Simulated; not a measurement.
All-electron atom: Md51+ in [Kr] 4d10 4f4.

Method: scalar-relativistic Kohn-Sham, BLYP, spin-polarised, spherical densities, finite nucleus; open shells are filled with parallel spins first (spin-orbit coupling, left out, can overturn this in heavy ions); Fermi nuclear charge, rms radius 5.89 fm (estimated from 0.836 A^(1/3) + 0.57 fm); computed with a radial shooting solver on a logarithmic mesh with Libxc functionals.

Energy parts (Ry):
| part | energy |
|---|---|
| total | -67701.9739 |
| kinetic | 83936.8552 |
| electron-nucleus | -165610.7930 |
| Hartree | 14893.1705 |
| exchange-correlation | -921.2065 |

Orbitals (lengths in bohr, moments of r in powers of bohr; r(max) is where P^2 peaks; r(90%) holds 90 % of the orbital's charge):
orbital	occ.	eigenvalue (Ry)	r(max)	r(90%)
1s up	1	-10926.34	0.006776	0.0221
1s down	1	-10926.34	0.006776	0.0221
2s up	1	-2264.052	0.04154	0.0777
2s down	1	-2264.031	0.04154	0.0777
2p up	3	-1847.148	0.03659	0.0779
2p down	3	-1847.126	0.03659	0.0779
3s up	1	-717.8474	0.1182	0.187
3s down	1	-717.2809	0.1182	0.187
3p up	3	-604.0001	0.1233	0.200
3p down	3	-603.3748	0.1232	0.200
3d up	5	-520.1368	0.1012	0.188
3d down	5	-519.6478	0.1012	0.188
4s up	1	-306.7199	0.2561	0.374
4s down	1	-305.9171	0.2562	0.374
4p up	3	-267.0538	0.2754	0.404
4p down	3	-266.3314	0.2755	0.405
4d up	5	-234.1637	0.2733	0.415
4d down	5	-233.4404	0.2735	0.415
4f up	4	-204.5205	0.2256	0.391
4f down	0	-203.6345	0.2259	0.392

The highest occupied level is 4f up at -2782.6 eV. The electron density at the nucleus is 1.494e+07 e/bohr^3 (large components only). The density falls to 0.001 e/bohr^3 at r = 0.84 bohr. The spin density at the nucleus is -155.3 e/bohr^3 (1s 0.3, 2s -38.8, 3s -361.9, 4s 245.0). Summed over all electrons, <r^2> = 2.295 bohr^2, which gives a Langevin (diamagnetic) susceptibility term of -1.82 x 10^-6 cm^3/mol.

Time and hardware: the run behind this took 0.22 s of wall time on one thread (processor not recorded).
